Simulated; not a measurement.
Results of a calculation; reference values are marked as such.
All-electron atom: Es2+ in [Rn] 5f11. Code: a radial shooting solver on a logarithmic mesh with Libxc functionals. Model: scalar-relativistic Kohn-Sham, exchange-only B88, spin-polarised, spherical densities, finite nucleus; open shells are filled with parallel spins first (spin-orbit coupling, left out, can overturn this in heavy ions); Fermi nuclear charge, rms radius 5.85 fm (estimated from 0.836 A^(1/3) + 0.57 fm).

Radial electron density D(r) = 4 pi r^2 rho(r):

```
   r/bohr * D(r) (the largest magnitude, 197, reaches the edge; | marks zero)
0.0006823 |     *
  0.00091 |       *
 0.001223 |           *
 0.001645 |               *
 0.002194 |                    *
  0.00295 |                           *
 0.003966 |                                 *
 0.005332 |                                      *
 0.007111 |                                        *
 0.009561 |                                       *
  0.01285 |                                   *
  0.01714 |                                   *
  0.02305 |                                         *
  0.03099 |                                                    *
  0.04133 |                                                      *
  0.05557 |                                              *
  0.07471 |                                            *
   0.1005 |                                                     *
    0.134 |                                               *
   0.1801 |                                  *
   0.2422 |                                       *
    0.323 |                                *
   0.4343 |                *
   0.5839 |             *
   0.7787 |          *
    1.047 |     *
    1.408 |   *
    1.893 | *
    2.524 *
    3.394 *
    4.563 *
```

D(r) has 4 maxima, at r = 0.00734, 0.0379, 0.107, 0.260 bohr, and minima at 0.0153, 0.0673, 0.187 bohr, inside which lie 1.82, 10.78, 30.31 electrons.

Time and hardware: the calculation behind this took 0.53 s of wall time on one thread of Intel Xeon Platinum 8259CL. The host was shared with other jobs.
